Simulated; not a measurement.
Results of a calculation; reference values are marked as such.
All-electron atom: Sm+ in [Xe] 4f6 6s1 (the NIST ground configuration). Level of theory: scalar-relativistic Kohn-Sham, B86b exchange with PBE correlation, spin-unpolarised, spherical densities, finite nucleus; Fermi nuclear charge, rms radius 5.0819 fm (a radial shooting solver on a logarithmic mesh with Libxc functionals).

Radial electron density D(r) = 4 pi r^2 rho(r):

r (bohr)  D(r) (e/bohr)
0.002839          18.52
0.003332          23.17
0.003879          28.39
0.004552          34.73
0.005341          41.87
0.006218          49.25
0.007297          57.33
0.008563          65.26
0.009969          72.08
0.0117            77.81
0.01362           81.27
0.01598           82.38
0.01876           80.94
0.02183           77.87
0.02562           74.34
0.03007           72.57
0.035             74.39
0.04108           80.96
0.04821           91.29
0.05612           101.6
0.06586           108.4
0.07667           107.7
0.08997           99.48
0.1056            88.20
0.1229            81.50
0.1442            83.25
0.1693            91.19
0.1971            95.58
0.2312            88.18
0.2692            69.97
0.3159            49.24
0.3707            38.52
0.4316            39.69
0.5065            44.66
0.5944            43.91
0.6919            36.05
0.812             25.18
0.9529            16.95
1.109             12.77
1.302             10.45
1.515             8.441
1.778             5.972
2.087             3.623
2.43              2.007
2.851             1.047
3.346            0.6050
3.895            0.4002
4.571            0.2524
5.364            0.1348
6.245           0.05960
7.328           0.01908
8.531          0.004741
10.01         0.0007530

D(r) has 4 maxima, at r = 0.0157, 0.0702, 0.195, 0.540 bohr, and minima at 0.0303, 0.129, 0.389 bohr, inside which lie 1.95, 11.14, 29.16 electrons.

Cost: the run behind this needed 0.22 s (wall time) on one thread (processor not recorded).
